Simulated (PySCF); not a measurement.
## Does the structure fit the spectrum?

A compound C8H6O2 gives the data below (simulated from a calculation) and was assigned the structure `C#Cc1ccc(=O)oc1C`.

¹³C{¹H} NMR (computed): δ 202.9 (C, 2C), 156.6 (CH, 2C), 88.4 (C), 78.5 (C), 45.4 (CH), 4.6 (CH3).

¹H NMR (600 MHz, computed): δ 7.28 (s, 2H), 3.37 (s, 1H), 1.98 (s, 3H).

All values are calculated (PySCF 2.14.0 with density-fitted response routines): σ from GIAO-PBE0/pcSseg-1, coordinates at the GFN2-xTB level. Non-relativistic Hamiltonian, one averaged value for each set of equivalent atoms, in vacuum, a single conformation.

References, each an isolated molecule treated in the same way: ¹H (σref 31.72), ¹³C (σref 186.93) vs TMS.

**Question.** Compare with the shifts computed for the proposed structure, pairing carbons in order of shift.

**Answer.** Structure with atom numbers: `[CH:1]#[C:2][c:3]1[cH:4][cH:5][c:6](=[O:7])[o:8][c:9]1[CH3:10]` (H(Xn): hydrogen on atom n).

```json
{"atom": "C9", "computed for proposal": "179.9", "given list": "202.9", "difference": "-23.0"}
{"atom": "C6", "computed for proposal": "163.0", "given list": "202.9", "difference": "-39.9"}
{"atom": "C4", "computed for proposal": "153.2", "given list": "156.6", "difference": "-3.4"}
{"atom": "C5", "computed for proposal": "119.5", "given list": "156.6", "difference": "-37.1"}
{"atom": "C3", "computed for proposal": "103.6", "given list": "88.4", "difference": "+15.2"}
{"atom": "C1", "computed for proposal": "92.3", "given list": "78.5", "difference": "+13.8"}
{"atom": "C2", "computed for proposal": "83.3", "given list": "45.4", "difference": "+37.9"}
{"atom": "C10", "computed for proposal": "22.7", "given list": "4.6", "difference": "+18.1"}
```

The rms difference is 26.7 ppm and the largest -39.9 ppm at C6 (ring carbonyl carbon). The proposal also would give 8 carbon signals, not 6. The carbon types in order of shift don't match either: C, C, CH, CH, C, CH, C, CH3 for the proposal against C, C, CH, CH, C, C, CH, CH3 in the data. The proposal doesn't fit.

**Question.** Which isomer fits?

**Answer.** `InChI=1S/C8H6O2/c1-2-3-6-7(9)4-5-8(6)10/h4-6H,1H3`.

- Carbon types of the structure: 4 × C, 3 × CH, 1 × CH3, which accounts for all hydrogens.
- δC 202.9: ketone carbonyl carbon; low-lying n→π* states of the double bond to the heteroatom give a large paramagnetic term (-264 ppm).
- δC 156.6: β carbon of a C=C–C=O unit; conjugation with the carbonyl draws π density from the β position.
- δC 88.4, 78.5: alkyne carbon; the triple bond shields along its axis, which puts it between sp3 and sp2 carbons.
- δC 45.4: sp3 CH α to a carbonyl; α to the electron-withdrawing carbonyl group.

Other isomers checked: C=C(C)C#CC#CC(=O)O (rms 39.5 ppm).

The shifts were computed for this structure.

Shifts are as computed. Against solution values, carbons near 30 ppm lie about +3 ppm off and those near 130 ppm about +5 ppm. Of 1309 compounds with measured shifts, 239 miss one by over three times the rms of a fit or turn the order of signals round; such compounds aren't used in these exercises. Multiplicities follow the n + 1 count of equivalent neighbours, as no J values were calculated; m marks all less simple cases, F and P coupling included.

Timing: 3 timed runs behind this (PBE0/pcSseg-1 NMR shielding; inputs of 16 atoms) took 34 to 68 s of wall time each, on one thread of Arm Neoverse N1 or Arm Neoverse V1 (where recorded). Some hosts were shared with other jobs, which can slow a run.
